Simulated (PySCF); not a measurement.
Al(F)2(OH)(SH2) (AlF₂H₃OS), SMILES S.[F][Al]([OH])[F] (of its parts, which are bonded in the computed structure), neutral, multiplicity 1. Atoms are numbered in the order given.

```xyz
8

Al     0.4993     0.3509    -0.2242
F      0.0670     1.7324     0.6096
F      1.9529    -0.3328     0.2147
O     -0.1006     0.1291    -1.8098
H      0.4109     0.2572    -2.6093
S     -1.2795    -1.0895     0.7392
H     -1.9331    -0.0121     1.2319
H     -1.8723    -1.0046    -0.4763
```

Geometry optimised at PBE0-D3(BJ)/def2-SVP. The structure was generated by enumeration; whether it is a known compound was not checked. The values are those of a single conformer.

Computed with PBE0-D3(BJ)/def2-SVP (PySCF).

Frequencies are harmonic and unscaled.

| mode | ν (cm⁻¹) | IR (km/mol) | moving atoms (share of kinetic energy) |
|---|---|---|---|
| 1 | 80 | 17.3 | H 40 %, F 28 %, O 20 %, S 8 % |
| 2 | 111 | 2.9 | F 56 %, S 19 %, O 13 % |
| 3 | 121 | 32.8 | H 76 %, F 8 %, O 8 % |
| 4 | 162 | 64.2 | H 68 %, F 14 %, S 11 % |
| 5 | 223 | 11.8 | S 48 %, F 25 %, H 14 %, O 11 % |
| 6 | 241 | 25.6 | F 44 %, O 33 %, Al 14 % |
| 7 | 256 | 72.9 | F 49 %, O 23 %, H 16 %, Al 11 % |
| 8 | 333 | 171.3 | Al 67 %, F 14 % |
| 9 | 446 | 53.7 | H 82 %, S 9 % |
| 10 | 494 | 2.5 | H 89 % |
| 11 | 601 | 167.0 | H 69 %, O 25 % |
| 12 | 691 | 79.3 | F 57 %, O 24 %, H 12 % |
| 13 | 924 | 136.8 | Al 52 %, F 42 % |
| 14 | 928 | 134.5 | Al 51 %, O 25 %, F 20 % |
| 15 | 1180 | 0.1 | H 97 % |
| 16 | 2692 | 23.9 | H 97 % |
| 17 | 2720 | 21.7 | H 97 % |
| 18 | 3990 | 92.5 | H 94 % |
